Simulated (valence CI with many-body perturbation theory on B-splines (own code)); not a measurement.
**Valence orbitals of Cm LXXIV**

Computed by valence CI with perturbative core correlation (CI+MBPT): five valence electrons over a frozen Dirac-Fock core [Ar], radial functions for each j: 7 s, 7 p, 8 d, 6 f, 4 g, 1 h, with the one-electron correlation potential Σ1, the two-electron term Σ2, the three-electron term Σ3, Breit, model QED; selected CI, second order for the rest, scaled by the run's own slope (own B-spline code, finite nucleus).

No measured spectrum was set against this ion. As an estimate, large intervals hold to a few tenths of a per cent, small ones and those within an open d or f shell to about a per cent. Excitations out of the core, of the other parity, are not computed and may begin above about 357 eV (a cautious bound); beyond it only levels of the ground parity were kept, without lifetimes. Only levels of the ground parity were solved; by the run's estimate the other parity begins above the list, which can be wrong where configurations are misplaced.

These are the spectroscopic orbitals of the CI (the correlating ones are not listed), shaped by the core and the other valence electrons. h is the expectation value of the core's Dirac-Fock operator, without the valence repulsion; Σ1 is computed up to l = 3 at one energy for each symmetry, that of its lowest orbital but kept below the first core excitation, so for empty shells it is not the orbital's own correlation shift; Breit and QED include the response of the core.

```csv
Orbital,h (hartree),Σ1 (cm⁻¹),Breit (cm⁻¹),QED (cm⁻¹),⟨r⟩ (bohr)
4s1/2,-233.57,-9495,46022,36551,0.2578
5s1/2,-143.33,-3613,21952,17978,0.4205
6s1/2,-96.824,-1807,11906,10028,0.6246
4p1/2,-228.68,-11788,73096,5536,0.2512
5p1/2,-140.91,-4300,35632,2769,0.4159
6p1/2,-95.455,-2133,19317,1558,0.6219
4p3/2,-210.7,-9941,35487,6960,0.2747
5p3/2,-132.1,-3912,17878,3558,0.4449
6p3/2,-90.499,-1992,11577,2032,0.6569
3d3/2,-375.66,-23392,85556,-4498,0.1200
4d3/2,-204.52,-12055,32972,-1120,0.2557
5d3/2,-129.09,-4726,16219,-468,0.4305
3d5/2,-365.98,-18553,46373,284,0.1248
4d5/2,-200.71,-10806,17984,606,0.2617
5d5/2,-127.16,-4137,8836,380,0.4378
4f5/2,-195.35,-29526,6403,-1273,0.2297
5f5/2,-124.67,-11385,2829,-600,0.4087
4f7/2,-193.87,-20443,1506,-409,0.2326
5f7/2,-123.89,-7955,855,-162,0.4121
5g7/2,-122.42,,606,-206,0.3657
5g9/2,-122.02,,22.6,17.0,0.3676
```

Among the shells of the start configuration 3d5, Σ1 is largest in size for 3d3/2, where it is 0.028 % of h.

Lowest root of each symmetry, sizes in configuration state functions:

```csv
J,Parity,Roots,Reference,Variational,Second order,Change by selected CI (cm⁻¹),Change by second order (cm⁻¹)
1/2,even,4,74,17751,1788,-25969,-2
3/2,even,7,127,25699,74904,-23603,-38
5/2,even,9,152,26646,146066,-24207,-108
7/2,even,7,137,24708,22900,-22522,-231
9/2,even,5,107,24987,19036,-23446,-199
11/2,even,3,67,25084,11170,-22079,-43
13/2,even,1,35,19723,6475,-20521,-8
```

The run behind this took 41 s (wall time) on one thread of Intel Xeon at 2.3 GHz. The host was shared, so the time is rough.
